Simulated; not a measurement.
Results of a calculation; reference values are marked as such.
Correlation energies from several functionals, in hartree. Species: Al3+ [Ne]; Fr [Rn] 7s1. Level of theory: non-relativistic Kohn-Sham, LDA (Slater exchange, Perdew-Wang correlation), spin-polarised, spherical densities, point nucleus (a radial shooting solver on a logarithmic mesh with Libxc functionals). Every spin shell is full or empty, so the densities are truly spherical. Functionals are evaluated on that one density, not self-consistently.

| functional | Al3+ | Fr |
|---|---|---|
| PW92 | -0.84839 | -9.0785 |
| VWN5 | -0.85277 | -9.1144 |
| PZ | -0.84552 | -9.0891 |
| Wigner | -0.53207 | -4.6672 |
| PBEsol | -0.45060 | -6.0037 |
| LYP | -0.42105 | -4.7048 |
| AM05 | -0.76545 | -8.5644 |
| revTPSS | -0.39476 | -5.4090 |
| SCAN | -0.37215 | -5.4011 |
| B95 | -0.45280 | -6.6749 |

Of two timed runs behind this, the shorter took 0.15 s of wall time and the longer 0.45 s, on one thread (processor not recorded).
